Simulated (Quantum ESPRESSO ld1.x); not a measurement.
Md2+, 99 electrons, occupied as [Rn] 5f12.75 6f0.25 (fractional occupations, a model configuration).

Method: non-relativistic Kohn-Sham, LDA (Slater exchange, Perdew-Zunger correlation), spin-polarised, spherical densities, point nucleus; open shells are filled with parallel spins first; relativity is left out, which matters for an element this heavy; computed with ld1.x of Quantum ESPRESSO 7.5.

Energy parts (hartree):
| part | energy |
|---|---|
| total | -32023.9283 |
| kinetic | 32015.9342 |
| electron-nucleus | -75967.9830 |
| Hartree | 12424.7254 |
| exchange-correlation | -496.6050 |

Orbitals (lengths in bohr, moments of r in powers of bohr):
orbital,occ.,eigenvalue (hartree),<r^4>
1s down,1,-4479.44,2.252e-07
1s up,1,-4479.44,2.252e-07
2s up,1,-792.088,0.00003469
2s down,1,-792.087,0.00003469
2p up,3,-768.986,0.00002137
2p down,3,-768.985,0.00002137
3s up,1,-205.945,0.001083
3s down,1,-205.936,0.001083
3p up,3,-194.363,0.0009300
3p down,3,-194.355,0.0009300
3d up,5,-172.650,0.0005813
3d down,5,-172.643,0.0005813
4s up,1,-54.6327,0.01958
4s down,1,-54.6276,0.01958
4p up,3,-49.1025,0.01972
4p down,3,-49.0972,0.01971
4d up,5,-38.7208,0.01946
4d down,5,-38.7150,0.01945
4f up,7,-24.1777,0.01738
4f down,7,-24.1699,0.01737
5s up,1,-12.2795,0.3145
5s down,1,-12.2523,0.3143
5p up,3,-10.0076,0.3694
5p down,3,-9.97992,0.3692
5d up,5,-5.95901,0.5583
5d down,5,-5.93059,0.5586
6s up,1,-2.04528,8.901
6s down,1,-2.03023,8.999
6p up,3,-1.42558,15.00
6p down,3,-1.41373,15.20
5f up,7,-1.15328,2.731
5f down,5.75,-1.12713,2.799
6f up,0.25,-0.18843,3738
6f down,0,-0.17915,4084

The highest occupied level is 6f up at -5.128 eV. Virial ratio -V/T = 2.00025. The density falls to 0.001 e/bohr^3 at r = 3.50 bohr. Spin moment in Bohr magnetons: 1.5.

Timing: the calculation behind this took 0.75 s on one thread (processor not recorded).
